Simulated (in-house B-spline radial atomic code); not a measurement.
Inner levels of oganesson as electrons are removed. A shift is the extra binding of the orbital against the neutral atom ([Rn] 5f14 6d10 7s2 7p6). The density at the nucleus is averaged over the nuclear charge. Computed with a radial B-spline atomic code at the basis-set limit: Dirac-Hartree-Fock, average of the configuration, finite nuclei.

For ions that NIST doesn't list, the configuration is carried over from the isoelectronic series.

| ion | configuration | shift of 2p3/2 (eV) | shift of 1s1/2 (eV) | shift of 4s1/2 (eV) | radius of 2p3/2 (bohr) | radius of 1s1/2 (bohr) | radius of 4s1/2 (bohr) | Σ<r²> (bohr²) | change of density at nucleus (bohr⁻³) |
| --- | --- | --- | --- | --- | --- | --- | --- | --- | --- |
| Og80+ | [Kr] 4d2 | 5590.28 | 5651.3 | 4778.08 | 0.041877 | 0.0088236 | 0.19478 | 0.73021 | -94096.3 |
| Og81+ | [Kr] 4d1 | 5742.8 | 5808.16 | 4888.76 | 0.041868 | 0.0088236 | 0.19432 | 0.67337 | -83775.2 |
| Og82+ | [Ar] 3d10 4s2 4p6 | 5896.49 | 5966.29 | 5000.04 | 0.041859 | 0.0088236 | 0.19387 | 0.61739 | -73327.6 |
| Og83+ | [Ar] 3d10 4s2 4p5 | 6054.75 | 6148.4 | 5106.61 | 0.04185 | 0.0088232 | 0.19338 | 0.56386 | -93959.3 |
| Og84+ | [Ar] 3d10 4s2 4p4 | 6214 | 6331.81 | 5213.65 | 0.041839 | 0.0088229 | 0.19289 | 0.51098 | -114913 |
| Og85+ | [Ar] 3d10 4s2 4p3 | 6374.23 | 6516.54 | 5321.16 | 0.041829 | 0.0088225 | 0.19241 | 0.45874 | -136196 |

Cost: 7 timed runs behind this took 0.4 to 3.4 s of wall time each (median 0.57 s), on one thread (processor not recorded).
